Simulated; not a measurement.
Th2+, configuration [Rn] 5f1 7d1 (not the ground configuration). Method: scalar-relativistic Kohn-Sham, PBE, spin-polarised, spherical densities, finite nucleus; open shells are filled with parallel spins first (spin-orbit coupling, left out, can overturn this in heavy ions); Fermi nuclear charge, rms radius 5.7848 fm; computed with a radial shooting solver on a logarithmic mesh with Libxc functionals. Some entries of the table are withheld. Estimate them.

orbital,occ.,eigenvalue (hartree),r(max) (bohr)
1s down,1,-4039.607,0.008453
1s up,1,-4039.607,0.008453
2s up,1,-749.5679,0.04996
2s down,1,-749.5678,0.04996
2p up,3,-627.8209,0.04243
2p down,3,-627.8208,0.04243
3s up,1,-188.2262,0.1412
3s down,1,-188.2236,0.1412
3p up,3,-154.2108,0.1434
3p down,3,-154.2081,0.1434
3d up,5,-123.5868,0.1171
3d down,5,-123.5847,0.1171
4s up,1,-47.67278,0.3150
4s down,1,-47.67094,0.3150
4p up,3,-36.54418,0.3356
4p down,3,-36.54266,0.3356
4d up,5,-24.96760,0.3390
4d down,5,-24.96597,0.3390
4f up,7,-12.57274,0.2963
4f down,7,-12.57016,0.2963
5s up,1,-10.86620,0.6601
5s down,1,-10.85695,0.6600
5p up,3,-7.47992,0.7330
5p down,3,-7.46709,0.7327
5d up,5,(1),0.8354
5d down,5,(2),0.8347
6s up,1,-2.22222,1.421
6s down,1,-2.19894,1.421
6p up,3,-1.40664,1.689
6p down,3,-1.38603,1.690
5f up,1,(3),1.168
5f down,0,(4),1.166
7d up,1,(5),6.076

Answer. 
(1) 5d up eigenvalue (hartree): -3.82839
(2) 5d down eigenvalue (hartree): -3.81095
(3) 5f up eigenvalue (hartree): -0.66467
(4) 5f down eigenvalue (hartree): -0.64377
(5) 7d up eigenvalue (hartree): -0.27826

Time and hardware: the run behind this took 0.37 s (wall time) on one thread (processor not recorded).
